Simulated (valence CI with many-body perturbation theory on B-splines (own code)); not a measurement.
# Hyperfine factors and g values of Rf⁶⁵⁺

Method: configuration interaction combined with many-body perturbation theory (CI+MBPT): three valence electrons over a frozen Dirac-Fock core [Kr], radial functions for each j: 7 s, 7 p, 8 d, 6 f, 4 g, 1 h, with the one-electron correlation potential Σ1 (screened to all orders), the two-electron term Σ2, the three-electron term Σ3, Breit, model QED; selected single and double excitations, second order for the rest, scaled by the run's own slope (own B-spline code, finite nucleus).

No measured spectrum was set against this ion. As an estimate, large intervals hold to a few tenths of a per cent, small ones and those within an open d or f shell to about a per cent. Excitations out of the core, of the other parity, are not computed and may begin above about 223 eV (a cautious bound); beyond it only levels of the ground parity were kept, without lifetimes.

A/g_I is the dipole constant over the nuclear g factor μ/I (μ in nuclear magnetons, uniformly magnetised nucleus), B/Q the quadrupole constant per barn. Both hold the static response of the core; the bare values leave it out. Large factors of s and p1/2 electrons are usually good to 5 to 10 %; those of open d and f shells near neutrality can be off by tens of per cent, and small factors of p3/2, d and f electrons come from cancelling terms and can be off by a factor of two or in sign, in half-filled shells by more. B is blank for J = 1/2, where it vanishes, and for nearly pure S terms. Energies count from the lowest level.

Levels are named by their leading jj configuration (3d3/2^4 stands for four electrons in 3d with j = 3/2), which in mixed levels can hold well under half, so a name can repeat and another be missing. Letters in brackets count levels of one name in rising energy.

```
                    Level  E (eV)      g  A/g_I (MHz)  A/g_I bare  B/Q (MHz/b)  B/Q bare
          (4d3/2^3) J=3/2    0.00  0.761       115000      113000       -89400    -86900
(4d3/2^2 4d5/2) J=5/2 [a]  104.80  1.060        62800       63300       -49300    -48200
    (4d3/2^2 4d5/2) J=3/2  108.15  1.147        49300       50600        -9930     -9550
    (4d3/2^2 4d5/2) J=9/2  111.30  1.019        72600       72800        89500     85800
    (4d3/2^2 4d5/2) J=7/2  111.73  1.026        70300       70600        38300     36700
    (4d3/2^2 4d5/2) J=1/2  111.76  1.763       -61700      -55200                       
(4d3/2^2 4d5/2) J=5/2 [b]  127.20  1.193        41600       43300       146000    141000
(4d3/2 4d5/2^2) J=7/2 [a]  215.01  1.141        47300       48400       -20700    -20300
    (4d3/2 4d5/2^2) J=9/2  218.54  1.125        52300       53400        16600     15400
(4d3/2 4d5/2^2) J=3/2 [a]  221.16  1.088        60900       61700       -77800    -75100
    (4d3/2 4d5/2^2) J=1/2  223.16  1.554       -33700      -29300                       
(4d3/2 4d5/2^2) J=5/2 [a]  223.17  1.339         9340       12100        83500     80500
   (4d3/2 4d5/2^2) J=11/2  224.42  1.080        60100       60800       166000    160000
(4d3/2 4d5/2^2) J=7/2 [b]  229.64  1.071        63100       63800        35600     34800
(4d3/2 4d5/2^2) J=5/2 [b]  230.07  1.065        65700       66300       -29400    -28300
(4d3/2 4d5/2^2) J=3/2 [b]  242.89  0.842       107000      106000       113000    110000
          (4d5/2^3) J=9/2  328.86  1.177        40200       41700         4470      4340
          (4d5/2^3) J=3/2  336.97  1.174        40500       41900         1440      1360
          (4d5/2^3) J=5/2  343.14  1.178        40300       41700         4080      3950
```

The calculation behind this took 27 s of wall time on one thread of Intel Xeon at 2.3 GHz. The host was shared with other jobs, which can slow a run.
